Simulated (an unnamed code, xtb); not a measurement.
Final energies of [B7]+, multiplicity 1 in kcal/mol relative to the start "centred hexagon", each level at its own relaxed geometry (xtb for GFN2-xTB, else the unnamed code in def2-TZVP; the unnamed code runs restricted). Saddle points were followed down their imaginary modes. A star marks a level that ends at another structure (bonds, symmetry or shape) than PBE0-D3(BJ). These are local relaxations, not a global search.

The structure taken as zero, at PBE0-D3(BJ)/def2-TZVP:

```xyz
7

B      0.0000     0.0000     0.6256
B      1.5796     0.0000    -0.1042
B      0.7898     1.3680    -0.1043
B     -0.7898     1.3680    -0.1043
B     -1.5796     0.0000    -0.1042
B     -0.7898    -1.3680    -0.1043
B      0.7898    -1.3680    -0.1043
```
Charge +1, spin multiplicity 1.

```csv
start,ends at PBE0-D3(BJ) as,GFN2-xTB,PBE0-D3(BJ)
centred hexagon,"network as at the start; three-dimensional, 12 bonds (6 B with 3 neighbours, 1 B with 6 neighbours) (C6v)",0.0,0.0
linear chain,network as at the start; a bent chain B–B–B–B–B–B–B (C1),69.8*,206.1
```

* linear chain, GFN2-xTB: network as at the start; a linear chain B–B–B–B–B–B–B (D∞h); against PBE0-D3(BJ): B–B 1.44/1.50/1.54 against 1.55/1.56/1.64 Å; sorted bond angles differing by up to 42°.

The multiplicity was held at 1; other spin states were not compared, and one may lie lower.
linear chain at PBE0-D3(BJ): The run left the line of its start without a push: numerical noise or an electronic solution of lower symmetry bent it.

These singlets are restricted; the higher structures may have open shells.
